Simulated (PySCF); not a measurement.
**Assigning NMR signals**

Numbering as in the mapped SMILES `[CH3:1][S:2][Si@@H:3]1[O:4][SiH2:5][O:6][Si@@H:7]([NH2:8])[O:9]1`. Hydrogens are named by the atom that carries them. Ha(Si5) is cis to S2 on the ring; Hb(Si5) is trans to S2 on the ring.

Computational details: GIAO PBE0/pcSseg-1 shieldings, coordinates at the PBE0-D3(BJ)/def2-SVP level, in PySCF 2.14 (relativity neglected, isolated molecule, rapidly exchanging positions averaged, one computed conformer).

Referencing at the same level of theory: TMS for ¹H (σ = 31.27 ppm).

**Question.** Assign these signals to the numbered atoms. ¹H NMR (600 MHz, computed): δ 5.47 (s, 1H), 5.21 (m, 1H), 5.19 (m, 1H), 4.98 (s, 1H), 1.96 (s, 3H), 0.98 (br s, 2H).

**Answer.** 
5.47 → H(Si3), hydrogen on a silicon bonded to 2 O, S, in a 6-membered ring
5.21 → Ha(Si5), hydrogen on a silicon bonded to 2 O, in a 6-membered ring
5.19 → Hb(Si5), hydrogen on a silicon bonded to 2 O, in a 6-membered ring
4.98 → H(Si7), hydrogen on a silicon bonded to N, 2 O, in a 6-membered ring
1.96 → H(C1), hydrogen on a methyl carbon bonded to S
0.98 → H(N8), hydrogen on a nitrogen bonded to Si: labile proton, position sensitive to the medium

Ha(Si5) and Hb(Si5) lie closer than the usual error of such a calculation, so a measured spectrum could show them in the other order.

OH and NH positions are those of a molecule without intermolecular hydrogen bonds; in solution they move with solvent, concentration and temperature, and exchange usually removes their couplings. No couplings were computed; multiplicities are counted from neighbouring protons, with m where these are inequivalent, close in shift, in a saturated or five-membered ring or joined by F or P, and br s for small geminal =CH2 splittings.

Timing: the PBE0/pcSseg-1 NMR shielding run behind this (18 atoms in its input) took 79 s on one thread (processor not recorded).
